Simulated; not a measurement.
The numbers below are computed, except where a source is named.
All-electron atom: Ra3+ in [Hg] 6p5.

Level of theory: scalar-relativistic Kohn-Sham, PBEsol, spin-unpolarised, spherical densities, finite nucleus; Fermi nuclear charge, rms radius 5.7211 fm (a radial shooting solver on a logarithmic mesh with Libxc functionals).

Energy parts (Ry):
| part | energy |
|---|---|
| total | -49909.6863 |
| kinetic | 57631.4125 |
| electron-nucleus | -125329.0668 |
| Hartree | 18646.2549 |
| exchange-correlation | -858.2869 |

Orbitals (lengths in bohr, moments of r in powers of bohr; <r^-3> diverges for s and p1/2):
| orbital | occ. | eigenvalue (Ry) | <r^-3> | <r^4> |
|---|---|---|---|---|
| 1s | 2 | -7652.003 | - | 2.477e-07 |
| 2s | 2 | -1407.960 | - | 0.00003465 |
| 2p | 6 | -1187.462 | 39390 | 0.00003025 |
| 3s | 2 | -350.6267 | - | 0.001228 |
| 3p | 6 | -288.6476 | 9388 | 0.001421 |
| 3d | 10 | -230.9676 | 1084 | 0.001093 |
| 4s | 2 | -87.35794 | - | 0.02555 |
| 4p | 6 | -67.06553 | 2407 | 0.03489 |
| 4d | 10 | -45.33861 | 250.5 | 0.04484 |
| 4f | 14 | -21.84991 | 54.34 | 0.05756 |
| 5s | 2 | -19.60326 | - | 0.5047 |
| 5p | 6 | -13.53122 | 528.5 | 0.8420 |
| 5d | 10 | -6.87867 | 42.57 | 1.945 |
| 5f | 0 | -1.36526 | 2.743 | 37.65 |
| 6s | 2 | -4.29455 | - | 12.97 |
| 6p | 5 | -2.87405 | 84.12 | 28.48 |
| 7s | 0 | -1.44049 | - | 276.1 |

The highest occupied level is 6p at -39.104 eV. The density falls to 0.001 e/bohr^3 at r = 3.72 bohr. The electron density at the nucleus is 4.841e+06 e/bohr^3 (large components only).

Time and hardware: the run behind this took 0.16 s (wall time) on one thread (processor not recorded).
